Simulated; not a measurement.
`C[SiH2][CH2][SbH2]` + `BNB` → `BN(B)[SiH2]C` + `[CH3][SbH2]` at 400 K and 1 bar (ligand exchange at the Si–C bond).

Program: an electronic-structure code. Geometries: PBE0-D4/def2-TZVP. ΔE: electronic, gas phase. CCSD(T)/CBS is the MP2 limit (def2-TZVPP, def2-QZVPP) plus CCSD(T) − MP2 in def2-TZVPP, frozen cores. def2 core potentials past Kr. For Sb outer-core shells are correlated without core-valence functions, which leaves a few kJ/mol of doubt a bond. One conformer a species, not always the lowest.

| species | CCSD(T)/CBS energy (Eh) | H − E (kJ/mol) | S (J/(mol·K)) |
| --- | --- | --- | --- |
| `C[SiH2][CH2][SbH2]` | -610.61454 | 284.9 | 421.0 |
| `BNB` | -107.34560 | 178.8 | 279.5 |
| `BN(B)[SiH2]C` | -436.91483 | 310.5 | 394.8 |
| `[CH3][SbH2]` | -281.05548 | 151.3 | 304.9 |

H − E and S are ideal-gas, rigid-rotor, harmonic terms from PBE0-D4/def2-TZVP, for one conformer and one mirror image of each species. 1 Eh = 2625.50 kJ/mol, R = 8.31446 J/(mol·K).

Q: By hand: ΔE, ΔH, ΔS and ΔG.

A: ΔE = (-436.91483) + (-281.05548) − (-610.61454) − (-107.34560) = -0.01017 Eh = -26.7 kJ/mol. Δ(H − E) = 310.5 + 151.3 − 284.9 − 178.8 = -1.9, so ΔH = -28.6 kJ/mol. ΔS = 394.8 + 304.9 − 421.0 − 279.5 = -0.8 J/(mol·K). ΔG = -28.6 − 400 × (-0.8)/1000 = -28.3 kJ/mol.

Q: By hand: the equilibrium constant, and the temperature at which ΔG would vanish if ΔH and ΔS stayed fixed.

A: log₁₀ K = −ΔG/(RT ln 10) = 3.7. ΔG = 0 at ΔH/ΔS = 35750 K, far beyond where these terms or the molecules hold.

The number of gas molecules stays the same, so ΔS is small and ΔH decides. A doubt of 5 kJ/mol in ΔE shifts log₁₀ K by 0.7 here. Other conformers and mirror images would add mixing entropy, several J/(mol·K) or more a flexible species. Modes under 60 cm⁻¹, often nearly free rotors, make the harmonic entropy too high. These are equilibria of isolated gas molecules and say nothing of rates. Largest T1 diagnostic: 0.013 (customary marks: 0.02 for closed shells, 0.045 for open ones).

Wall times of runs on species here (7 to 14 atoms): PBE0-D4/def2-TZVPP single point (4 runs), 0.85 to 4 s each; MP2/def2-QZVPP single point (4 runs), 5.5 to 42 s each; PBE0-D4/def2-TZVP relaxation (4 runs), 5 to 96 s each; CCSD(T)/def2-TZVPP single point (4 runs), 6.5 s to 4.1 min each; PBE0-D4/def2-TZVP vibrational analysis (4 runs), 24 s to 3.5 min each. They ran on 2 to 4 threads of Arm Neoverse V1 or Intel Xeon Platinum 8488C (where recorded). Some hosts were shared, and the program was a development build.
